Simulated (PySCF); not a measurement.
Trends in electronic spectra. Computed with TDDFT PBE0/def2-SVPD, vertical, gas phase, core orbitals frozen in the response (PySCF 2.14.0, density-fitted response routines). Geometries: GFN2-xTB; one conformer of each isolated species. Triplets are in the Tamm–Dancoff approximation. Ions are computed without counter-ions or solvent.

Problem. Rank by computed lowest triplet energy, highest first.
A. `Sc1cccc(Cl)c1`
B. `CC[C@H](N)C(F)(F)F`
C. `[NH3+]C1CCC1`
D. `Cc1cnncc1C#N`

Solution. C (7.60 eV), B (6.63 eV), A (3.76 eV), D (2.41 eV).

```json
{"SMILES": "[NH3+]C1CCC1", "T1 (eV)": "7.60", "HOMO (eV)": "-13.54", "f (S1)": "0.012", "first f ≥ 0.01 (nm)": "161", "S1 (eV)": "7.68", "LUMO (eV)": "-4.77", "S1 mainly": "H→L (99%)"}
{"SMILES": "CC[C@H](N)C(F)(F)F", "T1 (eV)": "6.63", "HOMO (eV)": "-7.60", "f (S1)": "0.022", "first f ≥ 0.01 (nm)": "179", "S1 (eV)": "6.94", "LUMO (eV)": "0.71", "S1 mainly": "H→L (82%)"}
{"SMILES": "Sc1cccc(Cl)c1", "T1 (eV)": "3.76", "HOMO (eV)": "-6.68", "f (S1)": "0.017", "first f ≥ 0.01 (nm)": "260", "S1 (eV)": "4.77", "LUMO (eV)": "-0.82", "S1 mainly": "H→L (83%)"}
{"SMILES": "Cc1cnncc1C#N", "T1 (eV)": "2.41", "HOMO (eV)": "-7.19", "f (S1)": "0.002", "first f ≥ 0.01 (nm)": "232", "S1 (eV)": "3.06", "LUMO (eV)": "-2.56", "S1 mainly": "H→L (99%)"}
```

H and L stand for HOMO and LUMO.

- `[NH3+]C1CCC1`: Löwdin shares by element: HOMO carbon 78% (atoms not listed hold the other 22%); LUMO hydrogen 51% or more, nitrogen 21% (atoms not listed hold the other 28%).
- `CC[C@H](N)C(F)(F)F`: Löwdin shares by element: HOMO nitrogen 64%, carbon 16% or more, hydrogen 6% or more (atoms not listed hold the other 15%); LUMO carbon 19% or more, hydrogen 18% or more (atoms not listed hold the other 63%).
- `Sc1cccc(Cl)c1`: Löwdin shares by element: HOMO sulfur 42%, carbon 36% or more (atoms not listed hold the other 22%); LUMO carbon 69% or more (atoms not listed hold the other 31%).
- `Cc1cnncc1C#N`: Löwdin shares by element: HOMO nitrogen 78% or more, carbon 15% or more; LUMO nitrogen 32% or more, carbon 32% or more (atoms not listed hold the other 36%).

Cost: 4 timed runs behind this (TDDFT PBE0/def2-SVPD; inputs of 13 to 16 atoms) took 48 s to 1.9 min of wall time each, on one thread of Intel Xeon at 2.5 GHz (where recorded). Some hosts were shared with other jobs, which can slow a run.
